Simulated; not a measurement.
Isolated molecules relaxed with PBE0-D4/def2-TZVP; ΔE leaves out vibrations. CCSD(T)/CBS is the MP2 limit (def2-TZVPP, def2-QZVPP) plus CCSD(T) − MP2 in def2-TZVPP, frozen cores. This one scheme is used for every species. Functionals use def2-TZVPP. B3LYP here is the variant with VWN-RPA as its local correlation; programs differ in this. HSE06 is defined as in plane-wave codes. One conformer a species, not always the lowest.

Reaction (cleavage of the Al–B bond): `[BH2][AlH][CH2][SiH3]` + H–F → `[F][AlH][CH2][SiH3]` + BH₃

Problem. Is it downhill or uphill in electronic energy at CCSD(T)/CBS, and by how much? (Estimate.)

Solution. The calculation gave: Downhill: ΔE = -2.26 eV.

Problem. What do these levels give: revPBE-D4, PBE0-D4, HSE06-D4, CAM-B3LYP-D4, ωB97X-V, r2SCAN, B3LYP, r2SCANh, BHLYP, LC-ωPBE, MP2/def2-QZVPP, CCSD/CBS(def2)? (Estimate.)

Solution. The calculation gave: revPBE-D4 -2.07, PBE0-D4 -2.12, HSE06-D4 -2.12, CAM-B3LYP-D4 -2.38, ωB97X-V -2.29, r2SCAN -2.30, B3LYP -2.36, r2SCANh -2.29, BHLYP -2.42, LC-ωPBE -2.25, MP2/def2-QZVPP -2.37, CCSD/CBS(def2) -2.28 eV.

Largest T1 diagnostic among the species: 0.012.

From BLYP to BHLYP (50 % exact exchange), in def2-TZVPP and without D4, ΔE moves by −0.08 eV. At CCSD(T), def2-SVP lies −0.08 eV from the extrapolated value and def2-TZVPP +0.00 eV. Leaving LDA and LC-ωPBE aside and taking each functional with its dispersion term where it has one, the values, not all of them listed here, spread over 0.31 eV, from B2PLYP to revPBE-D4. LDA lies +0.05 eV from PBE without D4.

Wall times of runs on species here (2 to 12 atoms): HSE06-D4/def2-TZVPP single point, 0.45 s; PBE0-D4/def2-TZVPP single point (4 runs), 0.15 to 4.3 s each; wB97X-V/def2-TZVPP single point (4 runs), 0.4 to 12 s each; PBE0-D4/def2-TZVP vibrational analysis (4 runs), 1.2 s to 3.5 min each. They ran on 2 threads of Arm Neoverse V1 or Arm Neoverse V2 (where recorded). Some hosts were shared with other jobs. The program was a development build.
